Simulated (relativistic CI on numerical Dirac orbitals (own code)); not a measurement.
One change at a time: Th⁴⁷⁺

Base calculation: Dirac-Coulomb-Breit CI, orbitals from a KLI potential per configuration, model QED, unscaled Slater integrals.

CI space (outside the closed core [Ar] 3d10): 4s2.4p6.4d7, 4s2.4p6.4d6.4f, 4s2.4p5.4d8, 4s2.4p5.4d7.4f, 4s.4p6.4d8, 4s.4p6.4d7.4f, 4s2.4p6.4d6.5s, 4s2.4p6.4d5.4f.5s, 4s2.4p6.4d6.5p, 4s2.4p5.4d7.5s, 4s2.4p6.4d6.5f, 4p6.4d8.4f, 4s2.4p6.4d5.5s.5p, 4s.4p6.4d7.5s, 4s2.4p6.4d6.6s, 4p6.4d9, 4p5.4d10, 4p5.4d9.4f, 4s2.4p6.4d5.5s2, 4s2.4p6.4d4.4f.5s2, 4s2.4p5.4d5.4f.5s2, 4s.4p6.4d5.4f.5s2, 4p6.4d8.5s, 4p5.4d9.5s, 4p5.4d8.4f.5s, 4p6.4d7.5s2, 4p6.4d6.4f.5s2, 4p5.4d8.5s2, 4p5.4d7.4f.5s2. Double excitations out of closed p, d and f shells are left out; levels of such configurations are missing from the list, as are those of other unlisted configurations, and high levels can miss mixing partners.

Variants: (1) configuration mixing switched off. Shifts of the energy above 4s2.4p6.4d7 4F_9/2, in cm⁻¹, for the lowest level and the first level of each name with at least 55 % of one term (blank where a level changes its place among those of its configuration and J or its character, or is not in the variant):

| Level | Base | Δ(1) |
| --- | --- | --- |
| 4s2.4p6.4d7 4F_9/2 | 0 | 0 |
| 4s2.4p6.4d7 4F_7/2 | 386112 | -1775 |
| 4s2.4p6.4d7 4P_5/2 | 439165 | -2888 |
| 4s2.4p6.4d7 2H_11/2 | 452424 | +987 |
| 4s2.4p6.4d7 2F_7/2 | 484479 | -1367 |
| 4s2.4p6.4d7 2F_5/2 | 501084 | -2404 |
| 4s2.4p6.4d7 2D_3/2 | 587997 | -8159 |
| 4s2.4p6.4d7 4F_5/2 | 806067 | -4411 |
| 4s2.4p6.4d7 2H_9/2 | 845010 | -1563 |
| 4s2.4p5.4d8 4G°_11/2 | 2257886 | +2139 |

At this charge energies of transitions that change n are usually good to better than 1 %, and those within a shell (Δn = 0) to a few per cent.

Ionisation energy from the two ground configurations alone: base 2598.13 eV. The NIST ASD value (theoretical) is 2598 eV.

LS names give the leading component of a level, which can be under half, so a name can repeat, a term be missing and a line seem to break the LS rules.

Of two timed runs behind this, the shorter took 11 s of wall time and the longer 12 s, on one thread of Arm Neoverse V2. The hosts were shared with other jobs.
